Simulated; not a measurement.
Born–Oppenheimer molecular dynamics of BCl₂FH₂O (7 atoms, charge 0, multiplicity 1). It starts at the highest image of a converged band. Of that band: The profile has 2 maxima (images 1, 4) with wells between them (image 3): this band takes more than one step, which may be the mechanism or a detour left from its start path. A structure lower than the first end lies on the path between it and the top, so the climb from that side starts below the end, which may itself be a saddle point or a shallow side well. A vibrational analysis at the climbing image gives one clearly imaginary mode, 729i cm⁻¹: a first-order saddle point.

The calculation used RKS PBE0-D4/def2-SVP.

* ensemble: NVE (velocity Verlet)
* time step: 0.5 fs
* steps asked: 200
* starting velocities drawn for: 300 K
* seed: 9047

First frame:

```xyz
7
Properties=species:S:1:pos:R:3
B -0.030 0.167 0.109
Cl 0.193 -0.115 2.131
Cl 1.360 -0.511 -0.766
O -1.303 -0.013 -0.297
H -1.410 -0.737 -0.920
F 0.189 1.687 0.412
H 0.274 1.338 1.470
```

Task: What does the run give?

Result: All steps were run.

```json
{
 "steps done": "200",
 "time covered": "100 fs",
 "mean temperature over the second half": "951 K",
 "spread of the potential energy over the second half": "11.6 meV per atom",
 "mean potential energy of the second half above the start": "-60.1 meV per atom"
}
```

The conserved energy stayed within 0.11 meV per atom of its start (net change 0.1 meV per atom), so the integration is sound. The kinetic energy rose, since the run started high on the potential surface and went downhill. It ends in pieces (BCl2HO + FH), so much of that is their flight and rotation, not heat. A run of 0.1 ps of so small a system gives no equilibrium averages. The orbitals stay closed-shell, which can raise the energy where a bond breaks towards radicals; this wasn't checked here.

Task: What happens to the structure?

Result: Between its relaxed ends the band would form B1–F6, Cl2–H7 and break B1–Cl2, F6–H7. These pairs go: B1–F6 1.57 → 3.31 Å, Cl2–H7 1.60 → 2.87 Å, B1–Cl2 2.05 → 1.77 Å, F6–H7 1.12 → 0.95 Å. In the last frame they stand as before the step (other bonds may differ from the relaxed reactants and products). It ends as BCl2HO + FH. Pairs count as bonded within 1.25 times the sum of covalent radii (0.12 Å more for H–H). The details hang on the random start.

Task: How do temperature and energy run in time?

Result: 
| time (fs) | T (K) | potential energy less start (eV) | conserved less start (meV/atom) |
| --- | --- | --- | --- |
| 0 | 300 | 0.000 | 0.00 |
| 5 | 172 | 0.083 | 0.05 |
| 10 | 144 | 0.101 | 0.07 |
| 15 | 229 | 0.046 | 0.04 |
| 20 | 257 | 0.028 | 0.04 |
| 25 | 326 | -0.016 | 0.04 |
| 30 | 441 | -0.090 | 0.06 |
| 35 | 523 | -0.144 | 0.07 |
| 40 | 575 | -0.177 | 0.06 |
| 45 | 835 | -0.346 | -0.03 |
| 50 | 883 | -0.377 | -0.03 |
| 55 | 840 | -0.349 | 0.04 |
| 60 | 944 | -0.416 | 0.05 |
| 65 | 962 | -0.428 | 0.01 |
| 70 | 1040 | -0.479 | -0.02 |
| 75 | 1153 | -0.551 | 0.02 |
| 80 | 1111 | -0.524 | 0.06 |
| 85 | 945 | -0.417 | 0.05 |
| 90 | 958 | -0.426 | -0.05 |
| 95 | 820 | -0.336 | -0.02 |
| 100 | 655 | -0.229 | 0.10 |

Run time: 6.8 min on 2 threads of Arm Neoverse V1, on a shared host, peak memory 0.18 GiB.
